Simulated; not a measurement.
Cost and result up the ladder for the cluster GeC5 (6 atoms). Charge 0, multiplicity 1. Geometry: PBE-D4/def2-SVP.

```xyz
6

Ge   -1.412    1.065    1.024
C     0.131    1.244   -0.225
C     1.067    0.639   -0.913
C     0.123   -1.537    0.050
C    -0.746   -0.780    0.670
C     0.836   -0.631   -0.606
```

The program on 4 threads of Arm Neoverse V2 on a shared host. Times are rough, and most runs start from the orbitals of an earlier one. No level here is sound enough to serve as a yardstick. Binding counts from free atoms at the same level (Ge triplet, C triplet; other spins of the atoms weren't run), without zero-point energy or a counterpoise term.

Correlated methods freeze 14 core orbitals; core or outer-core shells of Ge are correlated, in sets that lack core-valence functions. Another isomer (singlet) lies 0.63 eV lower at PBE0-D4/def2-TZVP; other spin states weren't run for this one.

Run but left out: B2PLYP/def2-TZVP (restricted singlet, unstable in another Hartree–Fock run and untested here).

Correlated methods converge slowly with the basis.

```csv
level,functions,wall time,binding energy per atom (eV),remarks
PBE-D4/def2-SVP,102,0.85 s,5.38,restricted SCF unstable in HF
PBE0-D4/def2-SVP,102,1.1 s,5.07,restricted SCF unstable in HF
BLYP-D4/def2-TZVP,203,1.8 s,5.02,restricted SCF unstable in HF
PBE-D4/def2-TZVP (with forces),203,2.1 s,5.30,restricted SCF unstable in HF
CAM-B3LYP-D4/def2-TZVP,203,3 s,4.80,restricted SCF unstable in HF
MP2/def2-TZVP,203,3.5 s,4.94,restricted SCF unstable
r2SCAN-D4/def2-TZVP,203,3.6 s,4.96,restricted SCF unstable in HF
PBE0-D4/def2-TZVP,203,3.7 s,4.99,restricted SCF unstable in HF
CCSD(T)/def2-TZVPP,203,86 s,4.70,"large T1 (0.032), restricted SCF unstable"
```
